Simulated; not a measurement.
`[CH3][Al]([NH2])[AlH2]` and `[CH3][Al]([NH2])[SiH2][SiH3]` differ in one atom or group.

PBE0-D4/def2-TZVP geometries, multiplicity 1. Each molecule was computed in one conformer, which needn't be the lowest.

```tsv
property	`[CH3][Al]([NH2])[AlH2]`
HOMO–LUMO gap (PBE0/def2-TZVPP) / eV	4.38
LUMO energy (ωB97M-V/def2-TZVPP) / eV	-0.57
HOMO energy (PBE0/def2-TZVPP) / eV	-6.61
LUMO energy (B3LYP/def2-TZVPP) / eV	-2.38
LUMO energy (PBE/def2-TZVPP) / eV	-2.94
LUMO energy (PBE0/def2-TZVPP) / eV	-2.23
```

Question: What does the change do to each property? (Best estimate.)

Answer: The calculation gave: 
```json
{"property": "HOMO–LUMO gap (PBE0/def2-TZVPP) / eV", "`[CH3][Al]([NH2])[SiH2][SiH3]`": "6.23", "shift": "1.85"}
{"property": "LUMO energy (ωB97M-V/def2-TZVPP) / eV", "`[CH3][Al]([NH2])[SiH2][SiH3]`": "0.70", "shift": "1.27"}
{"property": "HOMO energy (PBE0/def2-TZVPP) / eV", "`[CH3][Al]([NH2])[SiH2][SiH3]`": "-7.16", "shift": "-0.55"}
{"property": "LUMO energy (B3LYP/def2-TZVPP) / eV", "`[CH3][Al]([NH2])[SiH2][SiH3]`": "-1.09", "shift": "1.29"}
{"property": "LUMO energy (PBE/def2-TZVPP) / eV", "`[CH3][Al]([NH2])[SiH2][SiH3]`": "-1.66", "shift": "1.28"}
{"property": "LUMO energy (PBE0/def2-TZVPP) / eV", "`[CH3][Al]([NH2])[SiH2][SiH3]`": "-0.93", "shift": "1.30"}
```

With PBE0 the HOMO falls by 0.55 eV and the LUMO rises by 1.30 eV, so the gap widens by about 1.85 eV. PBE moves the HOMO by -0.53 eV and ωB97M-V by -0.59 eV.

B3LYP here is the variant with VWN-RPA as its local correlation; programs differ in this.

Positive LUMOs are unbound, so they and the gaps depend on the basis.

Wall times of runs on species here (11 to 15 atoms): PBE0-D4/def2-TZVPP single point (2 runs), 1.7 to 3.5 s each on 2 threads, plus one NVIDIA H100 GPU for one of the runs; PBE0-D4/def2-TZVP vibrational analysis, 2.6 min on 2 threads. They ran on AMD EPYC 7R13 or Arm Neoverse V2. The hosts and some GPUs were shared, so the times are rough. The program was a development build.
